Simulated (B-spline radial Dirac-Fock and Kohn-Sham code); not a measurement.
**Ionisation of each subshell: At⁵⁺**

System: astatine as At⁵⁺ in the configuration [Xe] 4f14 5d10 6s2, inside a Watson sphere of charge -5 and radius 1.6 Å (a model of the Madelung potential; inside it an electron's potential energy is raised by 45.0 eV); nuclear rms radius 5.5391 fm (A = 210).

Input of the calculation (task.json; shells as n, l, electrons):

```json
{"items": [{
  "Z": 85,
  "q": 5,
  "cfg": [[1, 0, 2], [2, 0, 2], [2, 1, 6], [3, 0, 2], [3, 1, 6], [3, 2, 10], [4, 0, 2], [4, 1, 6], [4, 2, 10], [4, 3, 14], [5, 0, 2], [5, 1, 6], [5, 2, 10], [6, 0, 2]],
  "A": 210,
  "rrms": 5.5391,
  "watson": [-5, 1.6],
  "do": ["binding"]
}]}
```

Launch: `python xray_run.py task.json out`

Model: multi-electron Dirac-Fock with separately optimised hole states, Breit and Lamb-shift corrections added in first order. Program: a radial atomic solver. No correlation. Energies are counted from the vacuum level.

All terms are in eV, carry their sign (relaxation lowers the binding energy) and add up to the binding energy; ⟨r⟩ is the mean radius of the orbital in the initial state.

```
subshell  −ε (Koopmans)  relaxation    Gaunt  retardation      QED  binding energy  ⟨r⟩ (bohr)
      1s        96395.6      -95.82  -403.29        38.25  -193.64         95741.1       0.015
      2s        17639.7      -56.68   -46.92         3.51   -30.47         17509.1       0.064
   2p1/2        16933.5      -61.95   -79.94         8.09    -1.32         16798.3       0.052
   2p3/2        14329.8      -57.24   -52.54        11.96    -3.61         14228.3       0.061
      3s         4387.1      -30.97    -8.86         0.62    -7.15          4340.8       0.165
   3p1/2         4069.0      -32.36   -15.36         1.31    -0.50          4022.1       0.156
   3p3/2         3475.0      -29.76    -9.67         2.34    -0.93          3437.0       0.173
   3d3/2         2963.1      -33.13    -6.78         0.64     0.53          2924.4       0.150
   3d5/2         2839.3      -32.24    -4.67         0.70     0.21          2803.3       0.155
      4s         1082.5      -12.56    -1.88         0.13    -1.82          1066.4       0.363
   4p1/2          942.0      -12.61    -3.37         0.28    -0.08           926.2       0.363
   4p3/2          791.7      -11.19    -1.89         0.53    -0.19           779.0       0.397
   4d3/2          564.0      -11.23    -0.97         0.08     0.16           552.0       0.399
   4d5/2          535.7      -10.79    -0.49         0.09     0.08           524.6       0.410
   4f5/2          237.3      -11.09     0.21        -0.08     0.13           226.4       0.414
   4f7/2          230.6      -10.86     0.41        -0.07     0.10           220.2       0.419
      5s          222.6       -3.11    -0.33         0.02    -0.38           218.8       0.796
   5p1/2          170.1       -2.88    -0.59         0.04     0.01           166.7       0.842
   5p3/2          139.4       -2.34    -0.28         0.09    -0.02           136.9       0.922
   5d3/2          61.40       -1.76    -0.06         0.00     0.04           59.62       1.078
   5d5/2          57.22       -1.61     0.01         0.00     0.03           55.65       1.112
      6s          27.47       -0.31    -0.06         0.00    -0.07           27.04       1.823
```

For the deepest level, K (1s), the Breit terms make up -0.381 % of the binding energy, QED -0.202 % and orbital relaxation -0.100 %.
